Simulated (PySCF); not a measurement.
# Spin-rotation constants: `InChI=1S/C5H10NP/c1-7(6)4-2-3-5-7/h2-3,6H,4-5H2,1H3`

Geometry:
| atom | x (Å) | y (Å) | z (Å) |
| --- | --- | --- | --- |
| C1 | 1.660 | -0.572 | 0.816 |
| P2 | 0.731 | 0.259 | -0.502 |
| N3 | 1.772 | 0.806 | -1.519 |
| C4 | -0.619 | -0.956 | -0.948 |
| C5 | -1.638 | -0.755 | 0.123 |
| C6 | -1.578 | 0.384 | 0.797 |
| C7 | -0.497 | 1.337 | 0.406 |
| H8 | 2.336 | 0.157 | 1.259 |
| H9 | 2.250 | -1.364 | 0.359 |
| H10 | 0.991 | -0.980 | 1.570 |
| H11 | 1.387 | 1.298 | -2.313 |
| H12 | -1.015 | -0.690 | -1.935 |
| H13 | -0.247 | -1.981 | -1.006 |
| H14 | -2.371 | -1.524 | 0.316 |
| H15 | -2.256 | 0.641 | 1.595 |
| H16 | -0.867 | 2.102 | -0.285 |
| H17 | -0.045 | 1.850 | 1.258 |

Method used: GIAO CAM-B3LYP/6-311G** magnetisability, rotational g tensor and spin-rotation constants, non-relativistic, gas phase in PySCF. Geometry: GFN2-xTB.

Problem. Give the nuclear spin-rotation constants along the inertial axes (H = +C I·J) beside the isotropic shieldings.

Solution. Rotational constants 3.6153, 1.8588, 1.8140 GHz. A star marks the isotopologue with that one atom substituted, in its own axes.
```csv
atom,isotope,Caa (kHz),Cbb (kHz),Ccc (kHz),mean (kHz),σ (ppm)
P2,31P,5.202,3.301,3.321,3.941,278.7
N3,14N,0.242,0.049,0.091,0.128,219.1
H8,1H,-0.287,-0.065,-0.174,-0.175,30.9
H9,1H,-0.290,-0.060,-0.177,-0.175,30.9
H10,1H,-0.104,-0.228,-0.113,-0.148,31.1
H11,1H,-0.430,-0.251,0.051,-0.210,31.6
H12,1H,-0.428,-0.182,0.035,-0.192,30.2
H13,1H,-0.410,0.008,-0.162,-0.188,30.3
H14,1H,0.117,-0.095,-0.188,-0.056,26.2
H15,1H,0.117,-0.098,-0.186,-0.056,26.2
H16,1H,-0.428,-0.177,0.031,-0.192,30.2
H17,1H,-0.410,0.002,-0.155,-0.188,30.3
C1,13C*,0.517,0.260,0.213,0.330,174.0
C4,13C*,0.531,0.354,0.313,0.400,150.2
C5,13C*,1.705,0.571,0.323,0.867,51.9
```
For the geometry as given, no vibrational averaging.

The PySCF run behind this (17 atoms in its input) took 43 s on one thread of Arm Neoverse V1, with a peak memory of 1 GiB. The host was shared, so the time is rough.
